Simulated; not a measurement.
Species: [Mo(NH3)4]2+ (charge 2, multiplicity 1).

Give a relaxed geometry from the program with PBE-D3(BJ)/def2-SVP.

This is not unique; one that fits is the end point of this relaxation (other conformers can exist).
Cartesian coordinates (Å) in one orientation:
```xyz
17

Mo     0.000     0.000     0.000
N      1.534    -1.329     0.772
H      1.309    -2.340     0.689
H      1.747    -1.200     1.781
H      2.458    -1.236     0.305
N     -1.858    -0.320     1.078
H     -1.797    -0.147     2.101
H     -2.236    -1.285     1.007
H     -2.645     0.284     0.766
N      0.633     2.061     0.259
H      0.802     2.337     1.247
H     -0.046     2.767    -0.088
H      1.520     2.303    -0.226
N     -0.309    -0.413    -2.110
H      0.534    -0.281    -2.702
H     -1.032     0.181    -2.563
H     -0.614    -1.384    -2.317
```
